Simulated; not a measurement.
Someone proposes this structure and relaxes it. Ga2Cl4, start arrangement: three ligands on one centre, atom Ga1.

```xyz
6

Ga    -0.3248     0.0000    -0.6169
Ga    -0.3248     0.0000     1.8231
Cl     1.7801     0.0000    -1.3831
Cl    -1.3773     1.8229    -1.3831
Cl    -1.3773    -1.8229    -1.3831
Cl     1.6240     0.0000     2.9431
```
Charge 0, spin multiplicity 1.

Calculation: PBE0-D3(BJ)/def2-TZVP, restricted as run.

After 18 energy evaluations the energy has fallen by 101.6 kJ/mol and the network of the start is kept, and the end is three-dimensional, 5 bonds (4 Cl with 1 neighbour, 1 Ga with 2 neighbours, 1 Ga with 4 neighbours). The end point (C3v): very flat minimum (lowest mode 19 cm⁻¹; its symmetry is not resolved).

Final geometry:
```xyz
6

Ga    -0.2887     0.0000    -1.0412
Ga     0.4251     0.0000     1.5251
Cl     1.6662     0.0000    -1.9273
Cl    -1.3994     1.8364    -1.0709
Cl    -1.3994    -1.8364    -1.0709
Cl     0.9962     0.0000     3.5852
```

Another start of this set ends 23.66 kJ/mol lower at this level ([Cl][Ga]([Cl])[Ga]([Cl])[Cl]; D2d). Bonds are judged by distance (1.2 times the sum of covalent radii, 1.32 for bridging hydrogen, 1.5 where pieces are held stiffly; atoms across a flat four-ring of two O, N, S or halogen bridges, and doubly bridged s-block atoms, are not joined).
